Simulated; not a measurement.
Br II, 34 electrons, occupied as [Ar] 3d10 4s2 4p4.

Method: Dirac Kohn-Sham, LDA (Slater exchange, Perdew-Wang correlation), spin-unpolarised, spherical densities, finite nucleus; open shells are shared between the two j in proportion to 2j + 1; Fermi nuclear charge, rms radius 4.1629 fm; computed with a radial shooting solver on a logarithmic mesh with Libxc functionals.

Energy parts (eV):
| part | energy |
|---|---|
| total | -70825.959 |
| kinetic | 72601.345 |
| electron-nucleus | -170791.202 |
| Hartree | 29772.472 |
| exchange-correlation | -2408.574 |

Orbitals (lengths in bohr, moments of r in powers of bohr; <r^-3> diverges for s and p1/2; r(90%) holds 90 % of the orbital's charge):
orbital     occ.  eigenvalue (eV)  r(90%)     <r^-3>  small-component weight
1s1/2          2        -13302.42  0.0765          -                1.61e-02
2s1/2          2        -1740.973   0.293          -                3.17e-03
2p1/2          2        -1570.411   0.267          -                3.17e-03
2p3/2          4        -1523.000   0.272       1297                3.10e-03
3s1/2          2        -248.3143   0.823          -                7.65e-04
3p1/2          2        -188.9906   0.853          -                7.15e-04
3p3/2          4        -182.1443   0.869      188.9                6.95e-04
3d3/2          4         -78.8199   0.970      23.89                5.74e-04
3d5/2          6         -77.7317   0.977      23.10                5.68e-04
4s1/2          2         -30.5833    2.42          -                1.21e-04
4p1/2    1.33333         -18.0257    2.93          -                8.69e-05
4p3/2    2.66667         -17.4403    2.99      16.20                8.39e-05
5s1/2          0          -5.5572    6.71          -                1.96e-05
4d3/2          0          -3.6434    6.40     0.4821                2.16e-05
4d5/2          0          -3.6226    6.43     0.4670                2.14e-05
5p1/2          0          -3.3579    8.88          -                1.26e-05
5p3/2          0          -3.2910    9.03      1.863                1.22e-05
4f5/2          0          -0.8785    24.7  0.0005812                1.02e-06
4f7/2          0          -0.8785    24.7  0.0005811                1.02e-06

The highest occupied level is 4p3/2 at -17.440 eV. For comparison, the ionisation energy in NIST's Atomic Spectra Database is 21.591 eV (measured). In exact Kohn-Sham theory the highest level is minus the ionisation energy, but local and semilocal functionals leave it too shallow, through self-interaction and a potential that decays too fast; potentials with the right tail come closer. Summed over all electrons, <r^2> = 31.40 bohr^2, which gives a Langevin (diamagnetic) susceptibility term of -24.9 x 10^-6 cm^3/mol. The electron density at the nucleus is 4.416e+04 e/bohr^3. The density falls to 0.001 e/bohr^3 at r = 3.82 bohr.

Beside tabulated values, note that spin-unpolarised runs miss the spin-polarisation part of the exchange energy of open shells.

Cost: the calculation behind this took 0.13 s of wall time on one thread (processor not recorded).
